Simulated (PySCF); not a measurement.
`InChI=1S/C3H7.In.2H/c1-3-2;;;/h1,3H2,2H3;;;`: coupling constants with relativity

Cartesian coordinates in Å; atom numbers follow the order of the lines, from 1:
```xyz
13

C    -1.3361    0.3488   -1.0332
C    -0.9241   -0.2787    0.2892
C     0.4754   -0.8811    0.2580
In    2.0690    0.5593   -0.1161
H    -0.6616    1.1803   -1.3074
H    -2.3562    0.7608   -0.9963
H    -1.3016   -0.3878   -1.8523
H    -0.9901    0.4815    1.0872
H    -1.6625   -1.0561    0.5608
H     0.5479   -1.6752   -0.5045
H     0.7225   -1.3652    1.2197
H     3.6138    0.0600   -0.7419
H     1.8102    2.2399    0.2625
```

Level of theory for the indirect couplings: PBE0/pcJ-1 (dyall-v2z on In), gas phase, Gaussian nuclear model, PBE0-D3(BJ)/def2-SVP geometry (PySCF 2.14 with density-fitted X2C routines).

Non-relativistic values:
| coupling | atoms | J (Hz) |
| --- | --- | --- |
| 1J(115In,13C) | In4 – C3 | 276.3 |
| 1J(115In,1H) | In4 – H12/H13 | 917.0 |
| 2J(115In,13C) | In4 – C2 | -17.0 |
| 2J(115In,1H) | In4 – H10/H11 | -29.9 |
| 3J(115In,13C) | In4 – C1 | 12.2 |
| 3J(115In,1H) | In4 – H8/H9 | 58.7 |
| 4J(115In,1H) | In4 – H5/H6/H7 | -2.0 |

Problem. What do two-component X2C with spin–orbit coupling give?

Solution. 
| coupling | atoms | with spin–orbit (Hz) |
| --- | --- | --- |
| 1J(115In,13C) | In4 – C3 | 331.6 |
| 1J(115In,1H) | In4 – H12/H13 | 1178.0 |
| 2J(115In,13C) | In4 – C2 | -21.2 |
| 2J(115In,1H) | In4 – H10/H11 | -33.9 |
| 3J(115In,13C) | In4 – C1 | 17.1 |
| 3J(115In,1H) | In4 – H8/H9 | 81.8 |
| 4J(115In,1H) | In4 – H5/H6/H7 | -2.7 |

The largest listed coupling, 1J(115In,1H), ends at 1.28 times its non-relativistic value. Equivalent partners are averaged, as under fast rotation. In the static structure 3J(115In,1H) spreads over 27.3, 136.2 Hz. In the static structure 4J(115In,1H) spreads over -3.0, -3.6, -1.5 Hz. Couplings to strongly quadrupolar nuclei (115In) are seldom resolved in solution.

Of two timed runs behind this (inputs of 13 atoms), the shorter took 67 s of wall time and the longer 98 s, on one thread of Intel Xeon 6975P-C. The hosts were shared with other jobs, which can slow a run.
